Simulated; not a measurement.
Z-matrix (Å, degrees):
```
C
C 1 1.490
O 1 1.438 2 113.6
H 1 1.092 2 111.3 3 124.5
H 1 1.092 2 110.6 3 -115.1
C 2 1.324 1 123.1 3 -131.7
H 2 1.087 1 116.1 3 50.3
C 3 1.336 1 117.5 2 73.2
H 6 1.083 2 121.6 1 -177.0
H 6 1.086 2 121.4 1 2.8
F 8 1.339 3 113.2 1 -70.6
F 8 1.341 3 112.8 1 50.4
F 8 1.325 3 108.0 1 170.0
```

Total charge 0; spin multiplicity 1.

Question: List the r2SCAN/def2-TZVPP orbital energies in eV. (Best estimate.)

Answer: The calculation gave: Occupied: -667.29, -667.28, -667.16, -517.28, -280.94, -275.23, -273.65, -273.42, -35.12, -32.55, -32.39, -28.87, -21.34, -19.28, -17.44, -15.70, -15.52, -15.40, -14.69, -12.41, -12.21, -12.04, -11.65, -11.60, -11.01, -10.70, -10.48, -10.11, -9.61, -9.16, -8.08, -7.22. Lowest empty: -1.18, 1.57, 1.89, 2.14, 2.68, 3.20, 3.53, 3.67.
